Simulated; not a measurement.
`BS[SiH2]BC` + CH₃SH → `CB[SiH2]SC` + `BS`  (ligand exchange at the Si–S bond)

Calculated with an electronic-structure code (gas phase, PBE0-D4/def2-TZVP geometries, no zero-point term in ΔE). CCSD(T)/CBS adds triple-zeta CCSD(T) − MP2 to the extrapolated MP2 energy (def2 sets, frozen cores). This one scheme is used for every species. Functionals use def2-TZVPP. B3LYP here is the variant with VWN-RPA as its local correlation; programs differ in this. One conformer a species, not always the lowest.

```
             level  ΔE (kJ/mol)  difference from CCSD(T)/CBS
            PBE-D4         -7.6                         -0.7
         r2SCAN-D4         -8.6                         -1.7
           PBE0-D4         -7.8                         -0.9
          B3LYP-D4         -7.6                         -0.7
           ωB97X-V         -9.1                         -2.2
           ωB97M-V         -8.4                         -1.5
            B2PLYP         -7.9                         -1.0
               PBE         -8.3                         -1.4
            r2SCAN         -8.9                         -2.0
              PBE0         -8.6                         -1.7
             B3LYP         -8.7                         -1.8
     HF/def2-TZVPP         -9.2                         -2.3
    MP2/def2-TZVPP         -6.3                          0.6
SCS-MP2/def2-TZVPP         -6.5                          0.4
   CCSD/def2-TZVPP         -7.5                         -0.6
CCSD(T)/def2-TZVPP         -7.0                         -0.1
     HF/def2-QZVPP         -8.8                         -1.9
    MP2/def2-QZVPP         -6.1                          0.8
SCS-MP2/def2-QZVPP         -6.4                          0.5
      HF/CBS(def2)         -8.7                         -1.8
     MP2/CBS(def2)         -6.2                          0.7
    CCSD/CBS(def2)         -7.5                         -0.6
       CCSD(T)/CBS         -6.9                            0
```

Largest T1 diagnostic among the species: 0.015.

CCSD(T)/CBS has its own doubt, a few kJ/mol and more with outer-core shells, so smaller differences from it don't rank the levels.

Wall times of runs on species here (5 to 14 atoms): B97M-V/def2-TZVPP single point (3 runs), 0.9 to 11 s each; PBE0-D4/def2-TZVPP single point (4 runs), 0.35 to 6.5 s each; B3LYP-D4/def2-TZVPP single point (4 runs), 0.5 to 11 s each; wB97M-V/def2-TZVPP single point (4 runs), 1.1 to 24 s each; PBE0-D4/def2-TZVP relaxation (4 runs), 2.7 s to 2 min each; CCSD(T)/def2-TZVPP single point (4 runs), 1.4 s to 7.3 min each. They ran on 2 to 4 threads of various AMD EPYC, Arm Neoverse and Intel Xeon processors (where recorded). Some hosts were shared, and the program was a development build.
